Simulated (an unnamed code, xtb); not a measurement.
Final energies of Al(Et)2, multiplicity 2 in kcal/mol relative to the start "reference geometry (rough xTB geometry)", each level at its own relaxed geometry (xtb for GFN2-xTB, else the unnamed code in def2-TZVP; the unnamed code runs unrestricted). A star marks a level that ends at another structure (bonds, symmetry or shape) than PBE0. These are local relaxations, not a global search.

GFN2-xTB has no spin polarisation.

The structure taken as zero, at PBE0/def2-TZVP:

```xyz
15

Al     0.7947     0.9278     0.3859
C      1.6250    -0.7339     1.0870
C      1.0438    -2.0424     0.5511
H      1.5190    -0.6886     2.1805
H      2.7065    -0.6887     0.9133
H      1.1781    -2.1331    -0.5305
H     -0.0296    -2.1197     0.7440
H      1.5167    -2.9193     1.0059
C     -0.9614     0.7885    -0.5246
C     -1.6085     2.0600    -1.0628
H     -1.6285     0.2916     0.1953
H     -0.8243     0.0534    -1.3309
H     -0.9743     2.5504    -1.8063
H     -1.7827     2.7905    -0.2682
H     -2.5741     1.8637    -1.5398
```
Charge 0, spin multiplicity 2.

```csv
start,ends at PBE0 as,GFN2-xTB,PBE,PBE0
reference geometry (rough xTB geometry),"same bonds, bent, 118° (C1)",0.0,0.0,0.0
ligands placed rigidly round Al1: bent 90,"same bonds, bent, 117° (C1, near C2); against the zero: another conformation, C–Al–C–C torsions 48/49° against 16/180°",0.0*,0.5,0.5
```

* ligands placed rigidly round Al1: bent 90, GFN2-xTB: same bonds, bent, 125° (C1); against PBE0: Al–C 2.03/2.04 against 1.99 Å; C–Al–C–C torsions 34/176° against 48/49°. It ends at the same energy as GFN2-xTB does from the reference start.
